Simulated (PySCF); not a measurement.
**Where the electron goes**

C₂H₅BrSi₂.
SMILES with atom numbers: `[SiH3:1][C:2]#[C:3][SiH2:4][Br:5]` (hydrogens: H6, H7, H8 on Si1; H9, H10 on Si4)

Cartesian coordinates in Å at the PBE0-D3(BJ)/def2-SVP level; atoms count from 1:
```xyz
10
C2H5BrSi2 angstrom
Si     2.4457    0.3380    0.1998
C      0.6313    0.0906    0.0314
C     -0.5727   -0.0879   -0.1025
Si    -2.3622   -0.3709   -0.3386
Br    -3.4504   -0.0077    1.5648
H      2.7224    1.7638    0.5348
H      2.9617   -0.5506    1.2798
H      3.0989   -0.0111   -1.0942
H     -2.5954   -1.7829   -0.7402
H     -2.8877    0.5717   -1.3608
```

Method used: TDDFT wB97X-D/def2-SVPD, vertical, gas phase, core orbitals frozen in the response in PySCF. Relativistic effects, spin–orbit coupling among them, are left out although an element past zinc is present.

Kohn–Sham orbitals with the atoms that hold most of them (Löwdin shares over 4%, at most four atoms):

```csv
orbital,ε (eV),atoms
LUMO+2,1.68,"Si4 24%, Si1 23%, C3 11%, Br5 11%"
LUMO+1,0.76,"C2 28%, C3 27%, Si4 14%, Si1 14%"
LUMO,0.33,"C3 23%, C2 22%, Si4 20%, Br5 16%"
HOMO,-10.21,"Br5 25%, C2 22%, C3 22%, Si4 10%"
HOMO-1,-10.24,"Br5 32%, C3 28%, C2 27%, Si1 5%"
HOMO-2,-10.51,"Br5 55%, C3 15%, C2 14%, Si4 7%"
HOMO-3,-10.67,"Br5 58%, C3 12%, Si4 11%, C2 10%"
```

How does S1 compare with the orbital gap of 10.54 eV?

S1 is at 5.35 eV (f = 0.0002), 5.19 eV below the gap, made of HOMO→LUMO (58%), HOMO-2→LUMO (22%), HOMO-1→LUMO+1 (8%). Without the coupling terms of the response equations the lowest excitation would equal the gap.

Next come S2 at 5.66 eV (f 0.014), HOMO-1→LUMO (44%), HOMO→LUMO+1 (27%), HOMO-2→LUMO+1 (13%); S3 at 5.72 eV (f 0.0015), HOMO-1→LUMO+1 (67%), HOMO-3→LUMO+1 (16%), HOMO→LUMO (9%); S4 at 6.45 eV (f 0.0097), HOMO-2→LUMO (62%), HOMO→LUMO (25%); S5 at 6.58 eV (f 0.044), HOMO-3→LUMO (64%), HOMO-1→LUMO (22%).

Löwdin shares depend on the basis, the more so with diffuse functions.

Run time: the TDDFT wB97X-D/def2-SVPD run behind this (10 atoms in its input) took 28 s on one thread of Arm Neoverse V2, with a peak memory of 0.76 GiB. The host was shared with other jobs.
